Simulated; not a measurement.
Task: All-electron atom: Pu XXXIX in [Kr] 4d10 4f10. All-electron calculation, scalar-relativistic Kohn-Sham, PBEsol, spin-polarised, spherical densities, finite nucleus; open shells are filled with parallel spins first (spin-orbit coupling, left out, can overturn this in heavy ions); Fermi nuclear charge, rms radius 5.8948 fm. Program: a radial shooting solver on a logarithmic mesh with Libxc functionals. Some entries of the table are withheld. Estimate them.

| orbital | occ. | eigenvalue (eV) | <r> (bohr) |
|---|---|---|---|
| 1s down | 1 | -123530.7 | 0.01323 |
| 1s up | 1 | -123530.7 | 0.01323 |
| 2s up | 1 | -24408.44 | 0.05549 |
| 2s down | 1 | -24408.16 | 0.05549 |
| 2p up | 3 | -20384.54 | 0.05198 |
| 2p down | 3 | -20384.29 | 0.05198 |
| 3s up | 1 | -7209.828 | 0.1429 |
| 3s down | 1 | -7204.102 | 0.1428 |
| 3p up | 3 | -6095.971 | 0.1474 |
| 3p down | 3 | -6089.880 | 0.1473 |
| 3d up | 5 | -5162.572 | 0.1341 |
| 3d down | 5 | -5157.803 | 0.1340 |
| 4s up | 1 | -2787.265 | (1) |
| 4s down | 1 | -2779.094 | (2) |
| 4p up | 3 | -2410.512 | 0.3230 |
| 4p down | 3 | -2402.936 | 0.3233 |
| 4d up | 5 | -2049.053 | 0.3288 |
| 4d down | 5 | -2041.550 | 0.3292 |
| 4f up | 7 | -1684.381 | 0.3115 |
| 4f down | 3 | -1675.688 | 0.3122 |

Result: 
(1) 4s up <r> (bohr): 0.3022
(2) 4s down <r> (bohr): 0.3025

Cost: the run behind this needed 0.19 s of wall time on one thread (processor not recorded).
